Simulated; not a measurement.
All-electron atom: neutral darmstadtium in [Rn] 5f14 6d8.5 7s1.5 (fractional occupations, a model configuration).

Method: Dirac Kohn-Sham, PBE, spin-unpolarised, spherical densities, point nucleus; open shells fill j = l - 1/2 first; computed with a radial shooting solver on a logarithmic mesh with Libxc functionals.

Energy parts (eV):
total: -1229810.75
kinetic: 1757400.21
electron-nucleus: -3409503.66
Hartree: 440799.81
exchange-correlation: -18507.11

Orbitals (lengths in bohr, moments of r in powers of bohr; <r^-3> diverges for s and p1/2; r(90%) holds 90 % of the orbital's charge):
\begin{tabular}{lrrrrr}
orbital & occ. & eigenvalue (eV) & r(90%) & <r^2> & <r^-3> \\ \hline
1s1/2 & 2 & -183488.8 & 0.0192 & 0.0001481 & - \\
2s1/2 & 2 & -36951.68 & 0.0669 & 0.002115 & - \\
2p1/2 & 2 & -35762.85 & 0.0568 & 0.001384 & - \\
2p3/2 & 4 & -25929.56 & 0.0743 & 0.002538 & 69060 \\
3s1/2 & 2 & -9835.053 & 0.163 & 0.01398 & - \\
3p1/2 & 2 & -9309.613 & 0.156 & 0.01232 & - \\
3p3/2 & 4 & -6940.778 & 0.188 & 0.01832 & 18600 \\
3d3/2 & 4 & -6199.178 & 0.167 & 0.01343 & 3366 \\
3d5/2 & 6 & -5787.581 & 0.175 & 0.01495 & 2276 \\
4s1/2 & 2 & -2772.619 & 0.338 & 0.06307 & - \\
4p1/2 & 2 & -2527.264 & 0.337 & 0.06165 & - \\
4p3/2 & 4 & -1857.571 & 0.397 & 0.08602 & 5404 \\
4d3/2 & 4 & -1499.090 & 0.394 & 0.08194 & 953.1 \\
4d5/2 & 6 & -1389.515 & 0.409 & 0.08891 & 621.6 \\
4f5/2 & 6 & -918.4805 & 0.393 & 0.07673 & 168.0 \\
4f7/2 & 8 & -886.5044 & 0.400 & 0.07981 & 152.7 \\
5s1/2 & 2 & -700.2677 & 0.660 & 0.2463 & - \\
5p1/2 & 2 & -594.0911 & 0.679 & 0.2578 & - \\
5p3/2 & 4 & -405.6400 & 0.799 & 0.3573 & 1512 \\
5d3/2 & 4 & -257.5845 & 0.865 & 0.4079 & 238.8 \\
5d5/2 & 6 & -230.8006 & 0.903 & 0.4439 & 152.3 \\
5f5/2 & 6 & -58.2536 & 1.13 & 0.6490 & 29.19 \\
5f7/2 & 8 & -52.9040 & 1.16 & 0.6826 & 25.97 \\
6s1/2 & 2 & -118.8233 & 1.37 & 1.058 & - \\
6p1/2 & 2 & -82.4388 & 1.50 & 1.237 & - \\
6p3/2 & 4 & -45.6879 & 1.86 & 1.893 & 271.6 \\
6d3/2 & 4 & -7.5826 & 2.81 & 3.938 & 23.24 \\
6d5/2 & 4.5 & -5.1463 & 3.15 & 4.848 & 13.09 \\
7s1/2 & 1.5 & -8.3331 & 3.87 & 7.835 & - \\
\end{tabular}

The highest occupied level is 6d5/2 at -5.146 eV. The density falls to 0.001 e/bohr^3 at r = 4.46 bohr. Summed over all electrons, <r^2> = 80.41 bohr^2, which gives a Langevin (diamagnetic) susceptibility term of -63.7 x 10^-6 cm^3/mol.

Cost: the run behind this took 0.31 s of wall time on one thread (processor not recorded).
